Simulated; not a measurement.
Reaction (ligand exchange at the Si–S bond): `BC(=C)S[SiH2]F` + `C[SiH2]N` → `C[SiH2]N[SiH2]F` + `BC(=C)S`

Gas-phase electronic energies from the program, PBE0-D4/def2-TZVP geometries. CBS: MP2 limit from def2 TZ/QZ plus the TZ coupled-cluster correction, frozen cores. DFT in def2-TZVPP. B3LYP here is the variant with VWN-RPA as its local correlation; programs differ in this. One conformer a species, not always the lowest.

```tsv
level	ΔE (kJ/mol)	difference from CCSD(T)/CBS
PBE-D4	-15.5	9.1
PBE0-D4	-18.1	6.5
B3LYP-D4	-24.6	0.0
B2PLYP	-26.8	-2.2
PBE	-17.1	7.5
r2SCAN	-21.4	3.2
PBE0	-19.5	5.1
B3LYP	-27.3	-2.7
HF/def2-TZVPP	-35.5	-10.9
MP2/def2-TZVPP	-24.5	0.1
CCSD/def2-TZVPP	-29.7	-5.1
CCSD(T)/def2-TZVPP	-27.4	-2.8
HF/def2-QZVPP	-36.6	-12.0
MP2/def2-QZVPP	-23.3	1.3
HF/CBS(def2)	-36.7	-12.1
CCSD/CBS(def2)	-26.8	-2.2
CCSD(T)/CBS	-24.6	0
```

Largest T1 diagnostic among the species: 0.012.

In def2-TZVPP, CCSD(T) changes the Hartree–Fock value by +8.1 kJ/mol (the triples alone add +2.3 kJ/mol) and MP2 changes it by +11.0 kJ/mol.

CCSD(T)/CBS has its own doubt, a few kJ/mol and more with outer-core shells, so smaller differences from it don't rank the levels.

Wall-clock times of runs on species here (9 to 13 atoms): PBE-D4/def2-TZVPP single point (4 runs), 2.4 to 3.3 s each; CCSD(T)/def2-TZVPP single point (4 runs), 49 s to 5.2 min each. They ran on 2 to 4 threads of Arm Neoverse V1 or Arm Neoverse V2 (where recorded). Some hosts were shared, so the times are rough. The program was a development build.
